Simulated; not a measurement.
Db XII, configuration [Hg] 5f8 6p5 7s1 (not the ground configuration). Calculated with a radial shooting solver on a logarithmic mesh with Libxc functionals: Dirac Kohn-Sham, PW91, spin-unpolarised, spherical densities, point nucleus; open shells fill j = l - 1/2 first.

Radial electron density D(r) = 4 pi r^2 rho(r):

```
   r/bohr * D(r) (the largest magnitude, 210, reaches the edge; | marks zero)
 0.000863 |          *
 0.001005 |            *
  0.00117 |               *
 0.001351 |                 *
 0.001572 |                    *
 0.001831 |                       *
 0.002114 |                           *
 0.002461 |                              *
 0.002842 |                                 *
 0.003309 |                                     *
 0.003852 |                                        *
 0.004449 |                                           *
 0.005179 |                                             *
 0.006029 |                                              *
 0.006963 |                                              *
 0.008106 |                                             *
 0.009362 |                                            *
   0.0109 |                                         *
  0.01269 |                                        *
  0.01465 |                                       *
  0.01706 |                                        *
   0.0197 |                                          *
  0.02293 |                                              *
   0.0267 |                                                  *
  0.03083 |                                                     *
   0.0359 |                                                      *
  0.04179 |                                                    *
  0.04826 |                                                *
  0.05618 |                                             *
  0.06489 |                                             *
  0.07554 |                                                *
  0.08794 |                                                     *
   0.1016 |                                                      *
   0.1182 |                                                 *
   0.1376 |                                          *
    0.159 |                                    *
   0.1851 |                                     *
   0.2137 |                                        *
   0.2488 |                                         *
   0.2896 |                                  *
   0.3345 |                         *
   0.3894 |                  *
   0.4497 |               *
   0.5236 |               *
   0.6095 |             *
   0.7039 |           *
   0.8195 |        *
    0.954 |     *
    1.102 |   *
    1.283 |  *
    1.481 | *
    1.724 |*
    2.007 *
    2.318 *
    2.699 *
    3.142 *
    3.629 *
    4.224 *
```

D(r) has 4 maxima, at r = 0.00658, 0.0342, 0.0976, 0.235 bohr, and minima at 0.0148, 0.0604, 0.169 bohr, inside which lie 2.16, 10.70, 30.20 electrons.

The calculation behind this took 0.32 s (wall time) on one thread of Arm Neoverse N1. The host was shared with other jobs.
